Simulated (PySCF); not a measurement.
H₃BrSiZn, singlet, at a GFN2-xTB geometry (such geometries of metal compounds can be far from the true shape); M062X/6-31G, IEF-PCM(chloroform) run with PySCF.

Input for PySCF:
```python
from pyscf import gto, scf, dft, solvent

mol = gto.M(
    atom='''
Zn   -0.312139   -0.184118    0.334379
Br    1.263598    0.549048   -1.255483
Si   -1.983547   -0.782105    1.930924
H    -2.745793   -1.956104    1.508965
H    -2.941992    0.304535    2.131665
H    -1.404313   -1.092106    3.236959
''',
    basis='6-31g',
    charge=0,
    spin=0,
    verbose=4,
)

mf = dft.RKS(mol)
mf.xc = 'm062x'
mf = mf.PCM()
mf.with_solvent.method = 'IEF-PCM'
mf.with_solvent.eps = 4.7113
mf.with_solvent.vdw_scale = 1.0
mf.kernel()
```

Question: Write the output that PySCF gives for this input, abridged.

Answer: 
```
PySCF version 2.14.0

[INPUT] verbose = 4
[INPUT] num. atoms = 6
[INPUT] num. electrons = 82
[INPUT] charge = 0
[INPUT] spin (= nelec alpha-beta = 2S) = 0
[INPUT] symmetry False subgroup None
[INPUT] Mole.unit = angstrom
[INPUT] Symbol           X                Y                Z      unit          X                Y                Z       unit  Magmom
[INPUT]  1 Zn    -0.312139000000  -0.184118000000   0.334379000000 AA   -0.589857222796  -0.347932594603   0.631884731806 Bohr   0.0
[INPUT]  2 Br     1.263598000000   0.549048000000  -1.255483000000 AA    2.387854151548   1.037550349240  -2.372519024047 Bohr   0.0
[INPUT]  3 Si    -1.983547000000  -0.782105000000   1.930924000000 AA   -3.748360585203  -1.477964250653   3.648917527350 Bohr   0.0
[INPUT]  4 H     -2.745793000000  -1.956104000000   1.508965000000 AA   -5.188796764748  -3.696500831166   2.851530581554 Bohr   0.0
[INPUT]  5 H     -2.941992000000   0.304535000000   2.131665000000 AA   -5.559559140661   0.575487745344   4.028263039321 Bohr   0.0
[INPUT]  6 H     -1.404313000000  -1.092106000000   3.236959000000 AA   -2.653766963166  -2.063781238994   6.116965986446 Bohr   0.0

nuclear repulsion = 424.503245145227
number of shells = 35
number of NR pGTOs = 238
number of NR cGTOs = 73
basis = 6-31g
ecp = {}

******** <class 'pyscf.solvent._attach_solvent.PCMRKS'> ********
method = PCMRKS
initial guess = minao
damping factor = 0
level_shift factor = 0
DIIS = <class 'pyscf.scf.diis.CDIIS'>
diis_start_cycle = 1
diis_space = 8
diis_damp = 0
SCF conv_tol = 1e-09
SCF conv_tol_grad = None
SCF max_cycles = 50
direct_scf = True
direct_scf_tol = 1e-13
XC library pyscf.dft.libxc version 7.1.2
    S. Lehtola, C. Steigemann, M. J. T. Oliveira, and M. A. L. Marques,  SoftwareX 7, 1–5 (2018)
XC functionals = m062x
    Y. Zhao and D. G. Truhlar,  Theor. Chem. Acc. 120, 215 (2008)
    Y. Zhao and D. G. Truhlar,  Theor. Chem. Acc. 120, 215 (2008)
radial grids:
    Treutler-Ahlrichs [JCP 102, 346 (1995); DOI:10.1063/1.469408] (M4) radial grids

becke partition: Becke, JCP 88, 2547 (1988); DOI:10.1063/1.454033
pruning grids: <function nwchem_prune>
grids dens level: 3
symmetrized grids: False
atomic radii adjust function: <function treutler_atomic_radii_adjust>
small_rho_cutoff = 0
******** <class 'pyscf.solvent.pcm.PCM'> (In testing) ********

WARN: PCM is an experimental feature. It is still in testing.
Features and APIs may be changed in the future.

lebedev_order = 29 (302 grids per sphere)
eps = 4.7113
frozen = False
Set gradient conv threshold to 3.16228e-05
Initial guess from minao.
tot grids = 89672
PCM E_diel = -0.0145934149162184
Solvent Energy = -0.0145934149162184
init E= -4642.62281395526
  HOMO = -0.258134677823368  LUMO = -0.00622782884933315  gap/eV = 6.85473
PCM E_diel = -0.0757204769306543
Solvent Energy = -0.0757204769306543
cycle= 1 E= -4644.15005896098  delta_E= -1.53  |g|= 0.347  |ddm|= 2.03
  HOMO = -0.284225989451593  LUMO = 0.0202288185778106  gap/eV = 8.28464
PCM E_diel = -0.0588049141936568
Solvent Energy = -0.0588049141936568
cycle= 2 E= -4644.16673987311  delta_E= -0.0167  |g|= 0.276  |ddm|= 0.771
  HOMO = -0.293319769954621  LUMO = 0.0198086051388904  gap/eV = 8.52066
PCM E_diel = -0.0630564505738576
Solvent Energy = -0.0630564505738576
cycle= 3 E= -4644.17686139949  delta_E= -0.0101  |g|= 0.0124  |ddm|= 0.279
  HOMO = -0.291618572873767  LUMO = 0.0222261790033471  gap/eV = 8.54015
PCM E_diel = -0.0639221352330415
Solvent Energy = -0.0639221352330415
cycle= 4 E= -4644.17696277858  delta_E= -0.000101  |g|= 0.00707  |ddm|= 0.0442
  HOMO = -0.291869613226606  LUMO = 0.0225408986580131  gap/eV = 8.55555
PCM E_diel = -0.0638806286371349
Solvent Energy = -0.0638806286371349
cycle= 5 E= -4644.17697530258  delta_E= -1.25e-05  |g|= 0.00301  |ddm|= 0.0116
  HOMO = -0.291922746675934  LUMO = 0.0226924550716232  gap/eV = 8.56112
PCM E_diel = -0.0639301422671433
Solvent Energy = -0.0639301422671433
cycle= 6 E= -4644.17697702083  delta_E= -1.72e-06  |g|= 0.000483  |ddm|= 0.00446
  HOMO = -0.291928526472852  LUMO = 0.0227095828268329  gap/eV = 8.56174
PCM E_diel = -0.0639616097162275
Solvent Energy = -0.0639616097162275
cycle= 7 E= -4644.17697715289  delta_E= -1.32e-07  |g|= 7.77e-05  |ddm|= 0.00188
  HOMO = -0.291938709448932  LUMO = 0.0227144984822552  gap/eV = 8.56215
PCM E_diel = -0.063969524494453
Solvent Energy = -0.063969524494453
cycle= 8 E= -4644.17697715877  delta_E= -5.87e-09  |g|= 2.24e-05  |ddm|= 0.00038
  HOMO = -0.291932517089802  LUMO = 0.0227189821939904  gap/eV = 8.56210
PCM E_diel = -0.0639707227299794
Solvent Energy = -0.0639707227299794
cycle= 9 E= -4644.1769771591  delta_E= -3.3e-10  |g|= 5.34e-06  |ddm|= 8.73e-05
  HOMO = -0.291933694501425  LUMO = 0.022718619698936  gap/eV = 8.56213
PCM E_diel = -0.0639711250092585
Solvent Energy = -0.0639711250092585
Extra cycle  E= -4644.17697715909  delta_E= 5.46e-12  |g|= 3.29e-06  |ddm|= 1.51e-05
converged SCF energy = -4644.17697715909
```
